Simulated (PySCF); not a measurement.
# Two-component Hartree-Fock for Hs¹⁰³⁺ (hassium, charge +103)

Start: [He] 2s2 2p1; 2p3/2 filled at m_j = +3/2. Calculated with PySCF 2.14 in an uncontracted even-tempered set (15 s from 120 bohr⁻², ratio 2.4; 14 p from 160 bohr⁻², ratio 2.4; 5 d from 500 bohr⁻², ratio 2.6; 4 f from 750 bohr⁻², ratio 2.6): generalised Hartree-Fock with the X2C-1e Hamiltonian and a Gaussian nucleus; one run each with spin-orbit coupling (SO) screened by Boettger's factors, then bare. This is a chosen level, not necessarily the ground level.

```csv
spinor shell,electrons,"ε, screened SO (eV)","ε, bare SO (eV)",weight of nominal j (bare SO),"rms radius, bare SO (bohr)"
1s1/2,2,-190020.1,-190021.0,1.000,0.0116
2s1/2,2,-48629.6,-48629.9,1.000,0.0461
2p3/2,1,-38793.1,-38757.8,1.000,0.0485
```

```json
{"quantity": "E (hartree)", "screened SO": "-19314.57458", "bare SO": "-19313.27796"}
{"quantity": "M_J", "screened SO": "3/2", "bare SO": "3/2"}
{"quantity": "⟨J²⟩", "screened SO": "3.750", "bare SO": "3.750"}
{"quantity": "⟨L²⟩", "screened SO": "2.000", "bare SO": "2.000"}
{"quantity": "⟨S²⟩", "screened SO": "0.750", "bare SO": "0.750"}
```

Each row is a mean over spinors that exchange with the open shell spreads, by up to 110.62 eV (2s1/2).

Breit and QED terms are absent; they matter most for the inner s and p1/2 levels.

Densities and radii are taken from the X2C orbitals without a picture-change correction, which distorts them close to the nucleus.
